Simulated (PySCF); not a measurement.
Pt(PH3)2(C2H2), C₂H₈P₂Pt (singlet state).
Bonds: Pt1–P2, Pt1–P6, Pt1–C10, Pt1–C11, C10–C11. Hydrogens: H3, H4, H5 on P2; H7, H8, H9 on P6; H12 on C10; H13 on C11.

Computed by this run: PBE0-D3(BJ)/def2-SVP geometry optimisation, gas phase, def2 core potentials past Kr in PySCF; density fitting, grid level 1; the optimiser is geomeTRIC in internal coordinates, started from a GFN1-xTB structure with every atom displaced at random (about 0.03 Å).

Step 0: E = -24011.7223 eV
```
atom  x, y, z in Å  |  force x, y, z in eV/Å
Pt1    -0.0911   -0.3667   -0.0805   -1.598   1.136   0.073
P2      2.0397   -0.0505    0.3428   -0.104   1.722  -0.158
H3      2.7495   -1.0651    0.8448    1.245  -1.778   0.899
H4      2.6473    0.9439    1.1758   -0.274   0.025   0.077
H5      2.9029    0.2169   -0.7186    0.393   0.066  -0.654
P6     -1.1114    1.7542    0.2641    1.563  -1.586   1.518
H7     -1.8036    2.3393   -0.7166   -1.246   0.929  -1.680
H8     -0.3492    2.8834    0.6115    0.203   0.348   0.118
H9     -2.0654    1.8879    1.2989   -0.164   0.003   0.072
C10    -1.6236   -1.6050   -0.6704   -0.038   1.037   0.265
C11    -0.5376   -2.2414   -0.6262    0.221   1.076   0.311
H12    -2.6427   -1.6220   -0.8874   -1.784   0.000  -0.331
H13    -0.0842   -3.1270   -0.8159    1.584  -2.980  -0.510
```

Step 1: E = -24012.2268 eV
```
atom  x, y, z in Å  |  force x, y, z in eV/Å
Pt1    -0.1381   -0.3532   -0.0873   -0.771   0.181  -0.076
P2      2.0583   -0.0224    0.3437    0.469   0.002  -0.009
H3      2.8310   -1.0854    0.8986   -0.028   0.052  -0.018
H4      2.5928    0.9957    1.1934   -0.125  -0.019  -0.003
H5      2.9365    0.2537   -0.7484   -0.064  -0.051   0.040
P6     -1.0822    1.7590    0.2822    0.335  -0.320   0.007
H7     -1.8279    2.3857   -0.7554    0.006  -0.012   0.044
H8     -0.2955    2.8937    0.6377   -0.053   0.017  -0.016
H9     -2.0449    1.8991    1.3189   -0.032   0.015  -0.030
C10    -1.6588   -1.6211   -0.6811    0.115   0.089   0.025
C11    -0.5568   -2.2847   -0.6468    0.162  -0.029  -0.088
H12    -2.7249   -1.6368   -0.8959    0.056  -0.004   0.037
H13    -0.0588   -3.2353   -0.8374   -0.069   0.079   0.086
```

Question: Estimate the geometry and energy of step 2. (The exact step hangs on the optimiser's Hessian estimate; all steps are aligned on step 1, rigid shifts and turns removed.)

Answer: E = -24012.2509 eV, largest force 0.354 eV/Å
```
atom  x, y, z in Å  |  force x, y, z in eV/Å
Pt1    -0.1659   -0.3551   -0.0974   -0.345   0.066  -0.039
P2      2.0433   -0.0101    0.3385    0.281  -0.092   0.000
H3      2.8257   -1.0587    0.9085   -0.042   0.064  -0.021
H4      2.5371    1.0212    1.1911   -0.053   0.015  -0.002
H5      2.9223    0.2656   -0.7496   -0.025  -0.013   0.023
P6     -1.0507    1.7432    0.2864    0.087  -0.091  -0.013
H7     -1.7952    2.3845   -0.7447    0.022  -0.008   0.043
H8     -0.2547    2.8712    0.6412   -0.020   0.012   0.000
H9     -2.0150    1.8956    1.3204   -0.019   0.019  -0.006
C10    -1.6653   -1.6290   -0.6877   -0.025   0.044  -0.002
C11    -0.5608   -2.2891   -0.6539    0.181  -0.076  -0.071
H12    -2.7322   -1.6524   -0.8972    0.040  -0.013   0.024
H13    -0.0579   -3.2389   -0.8335   -0.082   0.074   0.062
```

The energy changes by -0.0240 eV. The first-order estimate −F·Δx gives -0.0338 eV and the mean of the old and new forces, exact on a quadratic surface, -0.0234 eV. The step makes an angle of 74° with the force vector and moves no atom by more than 0.061 Å.

What follows is the cost of the whole optimisation. On an Arm Neoverse V2 with one thread, no GPU, on a shared host, this took 2.7 min wall and 0.51 GiB of memory at its peak.
